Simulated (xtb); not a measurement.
C2H6Cd, singlet, at a GFN2-xTB geometry (such geometries of metal compounds can be far from the true shape).

xtb was given this input:
```
$ xtb mol.xyz --gfn 1 --chrg 0 --uhf 0 --json

# file mol.xyz
9

Cd    -0.00835718     0.00677890    -0.00900274
C      1.72910751     0.26199186    -1.35527105
H      2.43873465    -0.55641231    -1.22735542
H      2.25222449     1.19548024    -1.14545569
H      1.42109834     0.27822144    -2.40093621
C     -1.68891978    -0.29459000     1.39856313
H     -2.21775363    -1.22344116     1.18258930
H     -2.40816231     0.52243229     1.33762517
H     -1.32612310    -0.34607892     2.42591211
```

Question: Estimate the Mulliken partial charges in atom order that GFN1-xTB in xtb returns for this input.

Answer: Cd1 0.35, C2 -0.25, H3 0.03, H4 0.03, H5 0.03, C6 -0.25, H7 0.03, H8 0.03, H9 0.03

Question: What is the computed total energy (GFN1-xTB)?

Answer: -8.238020 Ha

Question: What HOMO-LUMO gap does GFN1-xTB give?

Answer: 3.98 eV

Question: Give the dipole moment at the level GFN1-xTB.

Answer: 0.07 D. It comes from the slight bend of C-Cd-C in this geometry; with a linear C-Cd-C and symmetric methyl groups the dipole vanishes by symmetry.
